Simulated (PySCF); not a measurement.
# Predicted spectroscopic data

Isolated molecule, non-relativistic Hamiltonian, averaged over atoms made equivalent by symmetry, fast rotation or ring inversion, one conformer. NMR shieldings at PBE0/pcSseg-1/GIAO; spin–spin couplings from B3LYP/pcJ-1 (spin–dipole term left out of most H,H and C,H couplings); geometry: GFN2-xTB; PySCF 2.14.

Chemical shifts δ = σref − σ; 1H, 13C vs TMS, all at this level. Multiplet labels drop J under 1 Hz and among equivalent protons, and merge close values. Unscaled 3J(H,H) run several per cent high. Where no couplings were computed, multiplicities follow the n + 1 count of equivalent neighbours, and m marks all less simple cases (inequivalent or close neighbours, rings, F or P nearby). Shifts are as computed. Against solution values, carbons near 30 ppm lie about +3 ppm off and those near 130 ppm about +5 ppm. Of 1211 compounds with measured shifts, 218 miss one by over three times the rms of a fit or turn the order of signals round; such compounds aren't used in these exercises.

Compound 1 (C$_{6}$H$_{11}$ClOSi). 1H NMR (600 MHz, computed): δ 9.62 (s, 1H), 5.68 (t, 2H), 2.37 (s, 3H), 2.14 (s, 3H), 1.45 (t, 2H). 13C{1H} NMR (computed): δ 193.1, 175.8, 141.7, 27.9, 22.6, 20.2. Structure: SMILES CC(C)=C(C=O)C[SiH2]Cl.

Compound 2 (C$_{4}$H$_{4}$N$_{2}$). 1H NMR (600 MHz, computed): δ 8.88 (s, 4H). 13C{1H} NMR (computed): δ 151.2 (CH). Structure: SMILES c1cnccn1.

Wall-clock times: B3LYP/pcJ-1 indirect spin-spin coupling (10 atoms), 15 s; PBE0/pcSseg-1 NMR shielding (2 runs, 10 to 20 atoms), 7 s to 1.7 min each. They ran on one thread of Intel Xeon at 2.7 GHz (where recorded). The times give a sense of scale, and aren't a controlled comparison. Some hosts were shared, so the times are rough.
